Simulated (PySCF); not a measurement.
Ranking problems on computed properties.

All species are isolated and taken at one optimised geometry, non-relativistic unless stated. Electronic properties by PySCF.

The conformers computed, where there is a choice (atom-mapped SMILES and torsion angles):
- `[NH2:1][C:2](=[O:3])[C:4](=[O:5])[CH:6]1[CH2:7][CH2:8]1`: N1–C2–C4–O5 0°, C2–C4–C6–C7 147°, H–N1–C2–O3 0°, H–N1–C2–O3 180°
- `[CH2:1]=[CH:2][CH2:3][Si@@H:4]([Cl:5])/[N:6]=[CH:7]/[CH:8]=[N:9]/[CH3:10]`: C1–C2–C3–Si4 -107°, C2–C3–Si4–Cl5 177°, C3–Si4–N6–C7 113°, N6–C7–C8–N9 180°
- `[CH3:1][O:2][c:3]1[n:4][cH:5][o:6][c:7]1[CH3:8]`: C1–O2–C3–N4 0°
- `[CH:1]#[C:2][c:3]1[cH:4][cH:5][p:6][c:7]([C:8]([CH3:9])=[O:10])[cH:11]1`: P6–C7–C8–C9 180°
- `[CH3:1][O:2][C:3]1=[C:4]([NH:5][CH:6]=[O:7])[CH2:8]1`: C1–O2–C3–C4 174°, C3–C4–N5–C6 -5°, C4–N5–C6–O7 0°
- `[CH3:1][N:2]([CH3:3])/[C:4]([SiH3:5])=[P:6]/[PH2:7]`: C1–N2–C4–Si5 169°, H–P7–P6–C4 155°, H–P7–P6–C4 -113°
- `[CH:1]#[C:2][C:3](=[O:4])[OH:5]`: H–O5–C3–C2 180°

The conformers of `C=C[C@]1(Cl)C[C@@H]2O[C@@H]2C1` aren't listed.

**Question.** Rank by dipole moment, lowest first (PBE0/pcSseg-1 at GFN2-xTB geometries).
A. `COc1ncoc1C`
B. `C=CC[Si@@H](Cl)/N=C/C=N/C`
C. `NC(=O)C(=O)C1CC1`
D. `c1cc(cc(C(C)=O)p1)C#C`

**Answer.** A (0.27 D), C (1.00 D), B (2.53 D), D (3.72 D).

**Question.** Rank by smallest rotational constant, highest first (GFN2-xTB).
A. `C#Cc1ccpc(C(C)=O)c1`
B. `CN(C)/C([SiH3])=P/P`
C. `C=CC[Si@@H](Cl)/N=C/C=N/C`
D. `COC1=C(NC=O)C1`
E. `C1CC1C(=O)C(N)=O`
F. `C#CC(=O)O`

**Answer.** F (3.111 GHz), E (1.166 GHz), D (0.967 GHz), B (0.726 GHz), A (0.498 GHz), C (0.337 GHz).

**Question.** Rank by HOMO energy, highest first (PBE0/pcSseg-1 at GFN2-xTB geometries).
A. `COC1=C(C)OC=N1`
B. `C([C@@]1(C[C@H]2[C@H](O2)C1)Cl)=C`
C. `C#CC(=O)O`
D. `C=CC[Si@@H](Cl)/N=C/C=N/C`
E. `C#Cc1ccpc(C(C)=O)c1`
F. `ClC=C(Cl)Cl`

**Answer.** A (-6.08 eV), E (-7.05 eV), D (-7.26 eV), F (-7.48 eV), B (-7.69 eV), C (-8.46 eV).

**Question.** Give the two extremes of that set in hartree.

**Answer.** `C#CC(=O)O`: -0.311 Eh; `COc1ncoc1C`: -0.224 Eh.

**Question.** Rank by HOMO–LUMO gap, highest first (PBE0/pcSseg-1 at GFN2-xTB geometries).
A. `C=CC[Si@@H](Cl)/N=C/C=N/C`
B. `C#Cc1ccpc(C(C)=O)c1`
C. `C#CC(=O)O`
D. `COc1ncoc1C`
E. `C=C[C@]1(Cl)C[C@@H]2O[C@@H]2C1`

**Answer.** E (8.01 eV), C (6.97 eV), D (6.17 eV), A (5.14 eV), B (4.49 eV).

**Question.** By how much do the two ends of that ranking differ?

**Answer.** By 3.52 eV, between `C=C[C@]1(Cl)C[C@@H]2O[C@@H]2C1` and `C#Cc1ccpc(C(C)=O)c1`.

Cost: 9 timed runs behind this (inputs of 6 to 21 atoms) took 5.9 to 93 s of wall time each (median 31 s), on one thread of various Arm Neoverse and Intel Xeon processors (where recorded). Some hosts were shared with other jobs.
